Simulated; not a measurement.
Values are calculated unless marked as measured or tabulated.
Question: Coulomb parameter of the 5f shell of the mendelevium ion Md+ in the model configuration [Rn] 5f12 6d1 7s1, as a second difference U = [E(n + 0.5) + E(n - 0.5) - 2 E(n)] / (0.5)^2 with all orbitals relaxed. "Bare": the charge of the atom changes with n. "Screened": the 6d shell takes up the change at fixed total charge, which measures U(5f,5f) + U(6d,6d) - 2 U(5f,6d). Code: a radial shooting solver on a logarithmic mesh with Libxc functionals. Model: Dirac Kohn-Sham, PBE, spin-unpolarised, spherical densities, finite nucleus; open shells are shared between the two j in proportion to 2j + 1; Fermi nuclear charge, rms radius 5.89 fm (estimated from 0.836 A^(1/3) + 0.57 fm). Estimate both.

Answer: U(bare) = 13.281 eV, U(screened by 6d) = 3.442 eV, against the Slater integral F0(5f,5f) = 23.360 eV with frozen orbitals.

Run times: 5 timed runs behind this took 0.28 to 0.3 s of wall time each (median 0.29 s), on one thread (processor not recorded).
